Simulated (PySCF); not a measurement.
Geometry:
```tsv
atom	x (Å)	y (Å)	z (Å)
C1	2.625	-0.798	0.451
C2	1.490	-1.184	0.351
C3	0.192	-1.697	0.235
C4	-0.941	-0.961	0.209
C5	-2.174	-1.665	0.091
N6	-3.157	-2.247	-0.004
O7	-1.068	0.362	0.281
Si8	-0.057	1.625	0.420
O9	-1.172	2.794	0.390
H10	3.610	-0.451	0.540
H11	0.105	-2.773	0.163
H12	0.835	1.700	-0.731
H13	0.645	1.580	1.697
H14	-0.933	3.712	0.446
```

PySCF 2.14 calculation with PBE0/pcSseg-1 with gauge-including orbitals and geometry from GFN2-xTB; one averaged value for each set of equivalent atoms, non-relativistic Hamiltonian, one computed conformer, in vacuum.

References, each an isolated molecule treated in the same way: $^{13}$C against TMS.

Do the $^{13}$C shifts follow the atomic charges (in e)? Tabulate both.

## Answers


| atoms | hybridisation | δ (ppm) | σ para (ppm) | Hirshfeld | IAO | Mulliken | ESP-fitted |
| --- | --- | --- | --- | --- | --- | --- | --- |
| C4 | sp2 | 143.8 | -201 | +0.11 | +0.20 | +0.30 | +0.22 |
| C5 | sp | 121.3 | -195 | +0.08 | +0.14 | +0.09 | +0.31 |
| C3 | sp2 | 106.4 | -181 | -0.05 | -0.22 | -0.19 | -0.45 |
| C1 | sp | 99.4 | -171 | -0.08 | -0.21 | -0.28 | -0.51 |
| C2 | sp | 82.1 | -147 | -0.04 | -0.04 | +0.25 | +0.25 |

Correlation coefficients of δ with charge over these carbons: Hirshfeld +0.85, IAO +0.69, Mulliken +0.31, ESP-fitted +0.30; with the paramagnetic shielding -0.95. With so few points, grouped by hybridisation, these coefficients are fragile. Charge is one influence among several: hybridisation and low-lying excitations act through the paramagnetic term.

Shifts are as computed. Against solution values, carbons near 30 ppm lie about +3 ppm off and those near 130 ppm about +5 ppm. Of 1211 compounds with measured shifts, 218 miss one by over three times the rms of a fit or turn the order of signals round; such compounds aren't used in these exercises.

Cost: the PBE0/pcSseg-1 NMR shielding run behind this (14 atoms in its input) needed 26 s of wall time on one thread of Arm Neoverse V2, with a peak memory of 0.82 GiB. The host was shared, so the time is rough.
